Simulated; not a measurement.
## Nudged elastic band run: C₃H₁₁BO

Input:

```yaml
crystal:
  periodic: [false, false, false]
  atoms:
    - { symbol: B, position_ang: [0.485319, -0.67132, -1.005975] }
    - { symbol: O, position_ang: [1.002144, 0.181321, -0.055317] }
    - { symbol: C, position_ang: [0.734906, -2.221587, -0.780834] }
    - { symbol: C, position_ang: [-0.326365, -0.117777, -2.26049] }
    - { symbol: H, position_ang: [-0.170824, 1.26846, 2.145177] }
    - { symbol: C, position_ang: [-0.690832, 1.917836, 2.874294] }
    - { symbol: H, position_ang: [0.828592, 1.121388, -0.255765] }
    - { symbol: H, position_ang: [1.318971, -2.64714, -1.627585] }
    - { symbol: H, position_ang: [1.279119, -2.443588, 0.158748] }
    - { symbol: H, position_ang: [-0.224679, -2.784425, -0.772152] }
    - { symbol: H, position_ang: [-0.392014, 0.989757, -2.321907] }
    - { symbol: H, position_ang: [0.117274, -0.483668, -3.212312] }
    - { symbol: H, position_ang: [-1.366363, -0.513495, -2.247756] }
    - { symbol: H, position_ang: [-0.280577, 1.735567, 3.885623] }
    - { symbol: H, position_ang: [-0.541284, 2.981421, 2.605719] }
    - { symbol: H, position_ang: [-1.773287, 1.68725, 2.870432] }
basis:
  gaussian: { orbitals: def2-SVP }
hamiltonian:
  xc: blyp
neb:
  order_check: false
  images: 7
  f_tol: 0.03
  max_iterations: 60
  final_atoms:
    - { symbol: B, position_ang: [-0.10521137, -0.13939148, -0.00385391] }
    - { symbol: O, position_ang: [1.72096119, 0.74092517, 0.03197884] }
    - { symbol: C, position_ang: [0.33148938, -1.67542518, 0.11969796] }
    - { symbol: C, position_ang: [-0.59939683, 0.3896026, -1.44274135] }
    - { symbol: H, position_ang: [1.68138746, 1.30992616, 0.82787205] }
    - { symbol: C, position_ang: [-0.75332769, 0.56479599, 1.29238606] }
    - { symbol: H, position_ang: [1.67119721, 1.37183822, -0.71549744] }
    - { symbol: H, position_ang: [0.93794114, -2.0385141, -0.73717669] }
    - { symbol: H, position_ang: [0.88718506, -1.90556117, 1.0539835] }
    - { symbol: H, position_ang: [-0.58765541, -2.30596443, 0.14303714] }
    - { symbol: H, position_ang: [-0.7239555, 1.49375149, -1.51486558] }
    - { symbol: H, position_ang: [0.03403963, 0.05302854, -2.29318867] }
    - { symbol: H, position_ang: [-1.61022566, -0.03638445, -1.63872539] }
    - { symbol: H, position_ang: [-0.24055381, 0.3220497, 2.2496633] }
    - { symbol: H, position_ang: [-0.84977032, 1.6714418, 1.21912073] }
    - { symbol: H, position_ang: [-1.79400446, 0.18388112, 1.40820945] }
  initial_path:
    images:
      - { positions_ang: [[0.485319, -0.67132, -1.005975], [1.002144, 0.181321, -0.055317], [0.734906, -2.221587, -0.780834], [-0.326365, -0.117777, -2.26049], [-0.170824, 1.26846, 2.145177], [-0.690832, 1.917836, 2.874294], [0.828592, 1.121388, -0.255765], [1.318971, -2.64714, -1.627585], [1.279119, -2.443588, 0.158748], [-0.224679, -2.784425, -0.772152], [-0.392014, 0.989757, -2.321907], [0.117274, -0.483668, -3.212312], [-1.366363, -0.513495, -2.247756], [-0.280577, 1.735567, 3.885623], [-0.541284, 2.981421, 2.605719], [-1.773287, 1.68725, 2.870432]] }
      - { positions_ang: [[0.40087982, -0.532506, -0.78998505], [1.17536892, 0.30854059, -0.04338397], [0.64466835, -2.08503748, -0.55818247], [-0.39299768, 0.00854955, -2.06239602], [0.04954907, 1.16550097, 1.80608778], [-0.65787776, 1.61680767, 2.49561591], [1.04811876, 1.18652083, -0.35871453], [1.21232365, -2.52068626, -1.40194559], [1.201715, -2.29917505, 0.36882602], [-0.31106523, -2.63902639, -0.52159978], [-0.48136489, 1.10860837, -2.11470704], [0.0799954, -0.33301087, -3.00011895], [-1.41768804, -0.40452311, -2.07807663], [-0.24654604, 1.40871933, 3.49579576], [-0.58964696, 2.68349176, 2.28470287], [-1.71533235, 1.32722608, 2.47798168]] }
      - { positions_ang: [[0.31644063, -0.39369199, -0.57399511], [1.34859383, 0.43576017, -0.03145095], [0.5544307, -1.94848795, -0.33553094], [-0.45963035, 0.13487609, -1.86430205], [0.26992213, 1.06254194, 1.46699857], [-0.62492351, 1.31577934, 2.11693782], [1.26764552, 1.25165366, -0.46166406], [1.10567629, -2.39423252, -1.17630617], [1.12431099, -2.15476209, 0.57890404], [-0.39745147, -2.49362777, -0.27104755], [-0.57071578, 1.22745974, -1.90750708], [0.04271679, -0.18235374, -2.78792589], [-1.46901309, -0.29555121, -1.90839725], [-0.21251508, 1.08187166, 3.10596852], [-0.63800992, 2.38556253, 1.96368673], [-1.65737769, 0.96720216, 2.08553137]] }
      - { positions_ang: [[0.23200145, -0.25487799, -0.35800516], [1.52181875, 0.56297976, -0.01951792], [0.46419305, -1.81193843, -0.11287941], [-0.52626303, 0.26120264, -1.66620807], [0.4902952, 0.95958291, 1.12790935], [-0.59196927, 1.01475101, 1.73825974], [1.48717228, 1.3167865, -0.56461359], [0.99902894, -2.26777878, -0.95066676], [1.04690699, -2.01034914, 0.78898206], [-0.4838377, -2.34822916, -0.02049533], [-0.66006668, 1.34631111, -1.70030712], [0.00543819, -0.03169661, -2.57573284], [-1.52033813, -0.18657932, -1.73871788], [-0.17848412, 0.75502398, 2.71614128], [-0.68637288, 2.08763329, 1.6426706], [-1.59942304, 0.60717823, 1.69308105]] }
      - { positions_ang: [[0.14756227, -0.11606399, -0.14201521], [1.69504366, 0.69019934, -0.00758489], [0.3739554, -1.6753889, 0.10977212], [-0.5928957, 0.38752919, -1.46811409], [0.71066827, 0.85662388, 0.78882014], [-0.55901503, 0.71372267, 1.35958165], [1.70669904, 1.38191933, -0.66756312], [0.89238158, -2.14132504, -0.72502735], [0.96950298, -1.86593619, 0.99906008], [-0.57022393, -2.20283054, 0.2300569], [-0.74941757, 1.46516248, -1.49310716], [-0.03184041, 0.11896052, -2.36353978], [-1.57166317, -0.07760743, -1.56903851], [-0.14445316, 0.42817631, 2.32631403], [-0.73473585, 1.78970405, 1.32165446], [-1.54146838, 0.24715431, 1.30063073]] }
      - { positions_ang: [[0.08436886, -0.12189586, -0.10747489], [1.70152305, 0.7028808, 0.00230604], [0.3633389, -1.67539797, 0.11225358], [-0.59452098, 0.38804754, -1.46177091], [0.95334806, 0.96994945, 0.79858311], [-0.60759319, 0.676491, 1.34278275], [1.69782358, 1.37939905, -0.6795467], [0.90377147, -2.11562231, -0.72806468], [0.9489235, -1.87584243, 1.01279094], [-0.5745818, -2.22861401, 0.20830196], [-0.74305205, 1.47230973, -1.49854676], [-0.0153704, 0.10247753, -2.34595201], [-1.58130379, -0.06730168, -1.58646023], [-0.16847832, 0.40164466, 2.30715135], [-0.76349447, 1.76013849, 1.29602103], [-1.6046024, 0.23133601, 1.32752541]] }
      - { positions_ang: [[0.02117545, -0.12772773, -0.07293456], [1.70800243, 0.71556226, 0.01219697], [0.35272239, -1.67540704, 0.11473504], [-0.59614627, 0.3885659, -1.45542772], [1.19602786, 1.08327502, 0.80834609], [-0.65617136, 0.63925933, 1.32598385], [1.68894812, 1.37687877, -0.69153028], [0.91516136, -2.08991957, -0.73110202], [0.92834402, -1.88574868, 1.02652179], [-0.57893967, -2.25439749, 0.18654702], [-0.73668653, 1.47945698, -1.50398637], [0.00109961, 0.08599453, -2.32836423], [-1.59094442, -0.05699594, -1.60388195], [-0.19250349, 0.37511301, 2.28798867], [-0.79225308, 1.73057293, 1.2703876], [-1.66773642, 0.21551772, 1.35442009]] }
      - { positions_ang: [[-0.04201796, -0.13355961, -0.03839423], [1.71448181, 0.72824371, 0.02208791], [0.34210588, -1.67541611, 0.1172165], [-0.59777155, 0.38908425, -1.44908454], [1.43870766, 1.19660059, 0.81810907], [-0.70474952, 0.60202766, 1.30918496], [1.68007267, 1.3743585, -0.70351386], [0.92655125, -2.06421683, -0.73413935], [0.90776454, -1.89565492, 1.04025265], [-0.58329754, -2.28018096, 0.16479208], [-0.73032102, 1.48660424, -1.50942597], [0.01756962, 0.06951154, -2.31077645], [-1.60058504, -0.04669019, -1.62130367], [-0.21652865, 0.34858136, 2.26882598], [-0.8210117, 1.70100737, 1.24475416], [-1.73087044, 0.19969942, 1.38131477]] }
      - { positions_ang: [[-0.10521137, -0.13939148, -0.00385391], [1.72096119, 0.74092517, 0.03197884], [0.33148938, -1.67542518, 0.11969796], [-0.59939683, 0.3896026, -1.44274135], [1.68138746, 1.30992616, 0.82787205], [-0.75332769, 0.56479599, 1.29238606], [1.67119721, 1.37183822, -0.71549744], [0.93794114, -2.0385141, -0.73717669], [0.88718506, -1.90556117, 1.0539835], [-0.58765541, -2.30596443, 0.14303714], [-0.7239555, 1.49375149, -1.51486558], [0.03403963, 0.05302854, -2.29318867], [-1.61022566, -0.03638445, -1.63872539], [-0.24055381, 0.3220497, 2.2496633], [-0.84977032, 1.6714418, 1.21912073], [-1.79400446, 0.18388112, 1.40820945]] }
```

Command:

```bash
$ dft run input.yaml --threads 4 --pin off --max-ram 5120MiB --backend cpu --events-out ev --progress --plain --runs-dir out
```

Output, in part (warnings, iteration lines, the closing report on the highest movable image, with atoms numbered from 0):

```
NEB end point (image 0): max|allowed force component| = 2.033e-2 eV/Å (the criterion of neb.relax_end_points is 1.000e-2)
NEB end point (image 8): max|allowed force component| = 1.640e-2 eV/Å (the criterion of neb.relax_end_points is 1.000e-2)
NEB iter   1: max|band force component| = 3.818e0 eV/Å  barrier→ = 2.6890 eV  barrier← = 1.0913 eV  Δτ_max = 0.2000 Å  (258 SCF iters)
NEB iter   2: max|band force component| = 2.725e0 eV/Å  barrier→ = 2.8311 eV  barrier← = 1.2334 eV  Δτ_max = 0.2000 Å  (205 SCF iters)
NEB iter   3: max|band force component| = 2.210e0 eV/Å  barrier→ = 3.0137 eV  barrier← = 1.4160 eV  Δτ_max = 0.1998 Å  (207 SCF iters)
NEB iter   4: max|band force component| = 2.932e0 eV/Å  barrier→ = 3.2745 eV  barrier← = 1.6768 eV  Δτ_max = 0.2000 Å  (212 SCF iters)
NEB iter   5: max|band force component| = 3.807e0 eV/Å  barrier→ = 2.7623 eV  barrier← = 1.1646 eV  Δτ_max = 0.1016 Å  (202 SCF iters)
NEB iter   6: max|band force component| = 2.426e0 eV/Å  barrier→ = 2.7008 eV  barrier← = 1.1031 eV  Δτ_max = 0.1005 Å  (208 SCF iters)
NEB iter   7: max|band force component| = 1.687e0 eV/Å  barrier→ = 2.7356 eV  barrier← = 1.1379 eV  Δτ_max = 0.1078 Å  (201 SCF iters)
NEB iter   8: max|band force component| = 1.700e0 eV/Å  barrier→ = 2.6891 eV  barrier← = 1.0914 eV  Δτ_max = 0.1032 Å  (198 SCF iters)
NEB iter   9: max|band force component| = 1.618e0 eV/Å  barrier→ = 2.2637 eV  barrier← = 0.6659 eV  Δτ_max = 0.1006 Å  (203 SCF iters)
NEB iter  10: max|band force component| = 7.209e-1 eV/Å  barrier→ = 1.9099 eV  barrier← = 0.3122 eV  Δτ_max = 0.1009 Å  (205 SCF iters)
NEB iter  11: max|band force component| = 7.812e-1 eV/Å  barrier→ = 1.8585 eV  barrier← = 0.2608 eV  Δτ_max = 0.0500 Å  (196 SCF iters)
NEB iter  12: max|band force component| = 5.000e-1 eV/Å  barrier→ = 1.8249 eV  barrier← = 0.2272 eV  CI = image 7  Δτ_max = 0.1013 Å  (197 SCF iters)
NEB iter  13: max|band force component| = 1.053e0 eV/Å  barrier→ = 1.9840 eV  barrier← = 0.3863 eV  CI = image 7  Δτ_max = 0.1015 Å  (189 SCF iters)
NEB iter  14: max|band force component| = 1.013e0 eV/Å  barrier→ = 2.1143 eV  barrier← = 0.5166 eV  CI = image 7  Δτ_max = 0.1025 Å  (198 SCF iters)
NEB iter  15: max|band force component| = 1.004e0 eV/Å  barrier→ = 2.2852 eV  barrier← = 0.6875 eV  CI = image 7  Δτ_max = 0.2000 Å  (199 SCF iters)
NEB iter  16: max|band force component| = 6.082e-1 eV/Å  barrier→ = 2.5370 eV  barrier← = 0.9392 eV  CI = image 7  Δτ_max = 0.0986 Å  (200 SCF iters)
NEB iter  17: max|band force component| = 4.523e-1 eV/Å  barrier→ = 2.5543 eV  barrier← = 0.9566 eV  CI = image 7  Δτ_max = 0.0562 Å  (200 SCF iters)
NEB iter  18: max|band force component| = 2.365e-1 eV/Å  barrier→ = 2.5339 eV  barrier← = 0.9362 eV  CI = image 7  Δτ_max = 0.0626 Å  (192 SCF iters)
NEB iter  19: max|band force component| = 9.233e-2 eV/Å  barrier→ = 2.5224 eV  barrier← = 0.9247 eV  CI = image 7  Δτ_max = 0.0754 Å  (202 SCF iters)
NEB iter  20: max|band force component| = 8.080e-2 eV/Å  barrier→ = 2.5166 eV  barrier← = 0.9189 eV  CI = image 7  Δτ_max = 0.0970 Å  (192 SCF iters)
NEB iter  21: max|band force component| = 5.889e-2 eV/Å  barrier→ = 2.5138 eV  barrier← = 0.9161 eV  CI = image 7  Δτ_max = 0.0462 Å  (194 SCF iters)
NEB iter  22: max|band force component| = 4.996e-2 eV/Å  barrier→ = 2.5126 eV  barrier← = 0.9149 eV  CI = image 7  Δτ_max = 0.0638 Å  (188 SCF iters)
NEB iter  23: max|band force component| = 3.886e-2 eV/Å  barrier→ = 2.5121 eV  barrier← = 0.9143 eV  CI = image 7  Δτ_max = 0.0545 Å  (197 SCF iters)
NEB iter  24: max|band force component| = 5.482e-2 eV/Å  barrier→ = 2.5119 eV  barrier← = 0.9141 eV  CI = image 7  Δτ_max = 0.0273 Å  (202 SCF iters)
NEB iter  25: max|band force component| = 5.672e-2 eV/Å  barrier→ = 2.5118 eV  barrier← = 0.9141 eV  CI = image 7  Δτ_max = 0.0136 Å  (188 SCF iters)
NEB iter  26: max|band force component| = 2.731e-2 eV/Å  barrier→ = 2.5118 eV  barrier← = 0.9141 eV  CI = image 7  Δτ_max = 0.0000 Å  (374 SCF iters)
Total energy: -6005.65495388 eV, -220.7037487760 hartree
Atom 0 at     0.191707    -0.099831    -0.157031 Å, force    -0.003769    -0.000288     0.000805 eV/Å
Atom 1 at     1.654649     0.632024    -0.009703 Å, force     0.003343     0.001623    -0.001582 eV/Å
Atom 2 at     0.378890    -1.662000     0.122374 Å, force     0.001094    -0.001276    -0.000588 eV/Å
Atom 3 at    -0.590239     0.416535    -1.458729 Å, force     0.000395     0.000564     0.000779 eV/Å
Atom 4 at     0.739178     0.887079     0.796641 Å, force    -0.002232     0.000091     0.002173 eV/Å
Atom 5 at    -0.538093     0.699887     1.344677 Å, force     0.001184    -0.000241    -0.002010 eV/Å
Atom 6 at     1.689077     1.384603    -0.633693 Å, force     0.000821    -0.000228     0.000006 eV/Å
Atom 7 at     0.959468    -2.122278    -0.706953 Å, force    -0.000087    -0.000213     0.000174 eV/Å
Atom 8 at     0.932258    -1.874615     1.061034 Å, force    -0.000119     0.000008     0.000057 eV/Å
Atom 9 at    -0.590875    -2.201416     0.175370 Å, force    -0.000285     0.000008     0.000003 eV/Å
Atom 10 at    -0.680354     1.523485    -1.526700 Å, force    -0.000038    -0.000296    -0.000155 eV/Å
Atom 11 at    -0.069566     0.071678    -2.379887 Å, force    -0.000050    -0.000048     0.000269 eV/Å
Atom 12 at    -1.621879     0.008009    -1.511825 Å, force    -0.000096    -0.000183     0.000106 eV/Å
Atom 13 at    -0.158435     0.428337     2.352048 Å, force     0.000122    -0.000125    -0.000306 eV/Å
Atom 14 at    -0.816873     1.775158     1.326994 Å, force    -0.000331     0.000327     0.000284 eV/Å
Atom 15 at    -1.478812     0.133345     1.205283 Å, force     0.000047     0.000278    -0.000016 eV/Å
Dipole moment:    -0.093748     0.339288     0.013910 e Å
```

The forces met the threshold. Neighbouring images differ by up to 1.9 eV, so the band resolves the path poorly. A vibrational analysis at the climbing image gives one clearly imaginary mode, 1220i cm⁻¹: a first-order saddle point. The orbitals stay closed-shell, which can raise the energy where a bond breaks towards radicals; this wasn't checked here.

Final band (atoms are numbered from 1 in the order of the input):

```tsv
image	path coordinate (Å)	energy (eV)	B1–O2 (Å)	H5–C6 (Å)	B1–C6 (Å)
0	0.00	0.00	1.38	1.11	4.81
1	1.00	0.00	1.38	1.11	4.58
2	2.00	0.01	1.38	1.11	4.30
3	2.99	0.02	1.38	1.11	3.99
4	3.99	0.05	1.38	1.11	3.63
5	4.99	0.13	1.38	1.10	3.21
6	5.99	0.62	1.40	1.10	2.61
7	6.98	2.51	1.64	1.40	1.85
8	8.22	1.60	2.03	2.59	1.61
```

Run time: 6.2 min on 4 threads of Arm Neoverse N1, on a shared host, peak memory 0.18 GiB.
